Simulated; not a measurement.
Computed order of ionisation of palladium. At each step one electron was removed from each of the four highest sub-shells of the ion before, moves of one valence electron (up to charge 6) and the configuration listed by NIST were tried, and the lowest configuration was kept. Code: a radial shooting solver on a logarithmic mesh with Libxc functionals. Model: scalar-relativistic Kohn-Sham, r2SCAN, spin-polarised, spherical densities, finite nucleus; meta-GGA in the generalised Kohn-Sham scheme; Fermi nuclear charge, rms radius of each element as measured or else 0.836 A^(1/3) + 0.57 fm. Open shells are filled with parallel spins first.

| species | lowest configuration found | NIST configuration | margin to the next tried (eV) | IE (eV) | NIST IE (eV) | kind |
|---|---|---|---|---|---|---|
| Pd | [Kr] 4d10 | same | 1.159 | 8.926 | 8.337 | exp. |
| Pd+ | [Kr] 4d9 | same | 3.611 | 20.181 | 19.4 | semi-emp. |
| Pd2+ | [Kr] 4d8 | same | 6.471 | 33.075 | 32.930 | semi-emp. |
| Pd3+ | [Kr] 4d7 | same | 9.548 | 47.183 | 46 | theory |
| Pd4+ | [Kr] 4d6 | same | 12.649 | 62.172 | 61 | theory |
| Pd5+ | [Kr] 4d5 | same | 23.387 | 85.270 | 84 | theory |
| Pd6+ | [Kr] 4d4 | same | 28.187 | 103.10 | 101 | theory |
| Pd7+ | [Kr] 4d3 | same | 49.905 | 121.64 | 120 | theory |
| Pd8+ | [Kr] 4d2 | same | 52.167 | 140.81 | 141 | theory |
| Pd9+ | [Kr] 4d1 | same | 54.629 | 160.48 | 160 | theory |
| Pd10+ | [Kr] | same | 57.360 | 241.01 | 238.6 | semi-emp. |
| Pd11+ | [Ar] 3d10 4s2 4p5 | same | 39.214 | 263.46 | 260 | theory |
| Pd12+ | [Ar] 3d10 4s2 4p4 | same | 39.683 | 285.55 | 286 | theory |
| Pd13+ | [Ar] 3d10 4s2 4p3 | same | 40.055 | 317.67 | 311 | theory |

Reference values: NIST Atomic Spectra Database (exp. = measured, semi-emp. = semi-empirical, theory = theoretical value adopted there). Open shells are spherical and high-spin; term and fine-structure splittings are not resolved.

Run times: 15 timed runs behind this needed 0.15 to 4 s of wall time each (median 0.17 s), on one thread (processor not recorded).
